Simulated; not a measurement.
The chlorine ion Cl+, 16 electrons, occupied as [Ne] 3s2 3p4.

All-electron calculation, Dirac Kohn-Sham, PW91, spin-unpolarised, spherical densities, finite nucleus; open shells fill j = l - 1/2 first; Fermi nuclear charge, rms radius 3.3654 fm. Program: a radial shooting solver on a logarithmic mesh with Libxc functionals.

Energy parts (hartree):
part                       energy
total                  -461.10311
kinetic                 463.52453
electron-nucleus      -1092.88709
Hartree                 196.15734
exchange-correlation    -27.89790

Orbitals (lengths in bohr, moments of r in powers of bohr; <r^-3> diverges for s and p1/2):
1s1/2: occ. 2; eigenvalue (hartree) -101.6156
2s1/2: occ. 2; eigenvalue (hartree) -9.75921
2p1/2: occ. 2; eigenvalue (hartree) -7.56249
2p3/2: occ. 4; eigenvalue (hartree) -7.49996; <r^-3> 101.5
3s1/2: occ. 2; eigenvalue (hartree) -1.18082
3p1/2: occ. 2; eigenvalue (hartree) -0.71910
3p3/2: occ. 2; eigenvalue (hartree) -0.71383; <r^-3> 8.638

The highest occupied level is 3p3/2 at -19.424 eV. Summed over all electrons, <r^2> = 20.59 bohr^2, which gives a Langevin (diamagnetic) susceptibility term of -16.3 x 10^-6 cm^3/mol. The density falls to 0.001 e/bohr^3 at r = 3.57 bohr. The electron density at the nucleus is 3596 e/bohr^3.

Cost: the calculation behind this took 0.08 s (wall time) on one thread (processor not recorded).
